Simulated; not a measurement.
Polarisabilities and homonuclear dispersion coefficients (atomic units). Level of theory: non-relativistic Kohn-Sham, exchange-only LDA, spin-polarised, spherical densities, point nucleus (a radial shooting solver on a logarithmic mesh with Libxc functionals). Response by self-consistent Sternheimer equations with the Hartree and adiabatic exchange-only LDA kernel. "Uncoupled" leaves out the induced potential. Quadrupole and octupole values are given only where no p, d or f shell is open. The Sternheimer factor gamma scales a distant field gradient at the nucleus by 1 - gamma.

| species | configuration | alpha1 (bohr^3) | alpha1, uncoupled | alpha2 (bohr^5) | alpha3 (bohr^7) | C6 | C8 | Sternheimer gamma | recommended alpha1 |
|---|---|---|---|---|---|---|---|---|---|
| Ar | [Ar] | 12.76 | 19.16 | 69.68 | 844.5 | 76.04 | 2162 | -34.9 | 11.083 +/- 0.007 |
| K+ | [Ar] | 5.918 | 9.182 | 19.41 | 135.8 | 25.70 | 464.1 | -20.7 | - |
| Ca2+ | [Ar] | 3.412 | 5.382 | 7.828 | 37.77 | 11.41 | 149.1 | -14.7 | - |
| Sc3+ | [Ar] | 2.197 | 3.499 | 3.782 | 13.65 | 5.861 | 59.00 | -11.3 | - |
| Ti4+ | [Ar] | 1.516 | 2.428 | 2.042 | 5.786 | 3.312 | 26.65 | -9.20 | - |
| V5+ | [Ar] | 1.098 | 1.764 | 1.192 | 2.739 | 2.003 | 13.23 | -7.72 | - |
| Cr6+ | [Ar] | 0.8237 | 1.326 | 0.7366 | 1.407 | 1.275 | 7.050 | -6.65 | - |
| Mn7+ | [Ar] | 0.6357 | 1.025 | 0.4763 | 0.7699 | 0.8455 | 3.975 | -5.82 | - |
| Fe8+ | [Ar] | 0.5018 | 0.8091 | 0.3195 | 0.4436 | 0.5797 | 2.346 | -5.18 | - |

Recommended values: Schwerdtfeger and Nagle, table of static dipole polarisabilities (2023 update), measured or computed.

Run times: 9 timed runs behind this took 0.49 to 3.9 s of wall time each (median 0.5 s), on one thread (processor not recorded).
